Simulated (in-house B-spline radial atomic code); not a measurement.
Radial electron density of Ac5+, [Xe] 4f14 5d10 6s2 6p4. Level of theory: scalar-relativistic (X2C) SCAN, spin-polarised, spherical fractional occupations, Fermi nucleus of rms radius 5.66974 fm; calculated with a radial B-spline atomic code at the basis-set limit.

One-electron X2C: radii and densities carry no picture-change correction, so inner-shell <1/r> comes out high (for 1s by about 2 % at Z = 33, 5 % at 54, 10 % at 75, 30 % at 118) and <r> low.

Columns: r (bohr), 4πr²n(r) (electrons per bohr), bar.

```
0.000225    5.206 #
 0.00028    6.896 ##
0.000348    9.057 ##
0.000432    11.81 ###
0.000538    15.38 ####
0.000669    19.88 #####
0.000832    25.53 ######
 0.00103     32.4 ########
 0.00129    41.27 ##########
  0.0016    51.48 #############
 0.00199    63.55 ################
 0.00248    77.31 ####################
 0.00308    91.88 #######################
 0.00383    106.6 ###########################
 0.00477    120.1 ###############################
 0.00593    130.1 #################################
 0.00737      135 ##################################
 0.00917    133.5 ##################################
  0.0114    126.3 ################################
  0.0142    116.7 ##############################
  0.0176    111.4 ############################
   0.022    116.9 ##############################
  0.0273    135.1 ##################################
   0.034    159.2 ########################################
  0.0422      173 ############################################
  0.0525    165.2 ##########################################
  0.0654    143.8 #####################################
  0.0813    135.7 ###################################
   0.101    152.1 #######################################
   0.126    165.1 ##########################################
   0.156    141.9 ####################################
   0.195    104.5 ###########################
   0.242    101.5 ##########################
   0.301    116.5 ##############################
   0.374    100.8 ##########################
   0.466    61.94 ################
   0.579    40.05 ##########
    0.72    34.32 #########
   0.896    26.32 #######
    1.11    15.98 ####
    1.39    9.398 ##
    1.72    6.021 ##
    2.14    3.055 #
    2.67   0.9537 
    3.32   0.1626 
    4.13  0.01315 
    5.13 0.0004526 
    6.38 5.177e-06
```

On this grid the curve has 4 maxima, near 0.00737, 0.0422, 0.126, 0.301 bohr.

The 6p down radial function P(r) = rR(r), positive near the nucleus:

```
r (bohr)          P
0.000432  0.0009372
0.000669   0.001685
 0.00103   0.003054
  0.0016   0.005691
 0.00248    0.01068
 0.00383    0.01997
 0.00593    0.03692
 0.00917    0.06564
  0.0142     0.1084
   0.022      0.155
   0.034     0.1655
  0.0525    0.07111
  0.0813    -0.1355
   0.126    -0.2167
   0.195    0.09625
   0.301     0.3118
   0.466    -0.1983
    0.72    -0.4372
    1.11     0.3707
    1.72     0.8898
    2.67      0.451
    4.13    0.05955
    6.38   0.001334
```

Cost: the calculation behind this needed 0.55 s of wall time on one thread (processor not recorded).
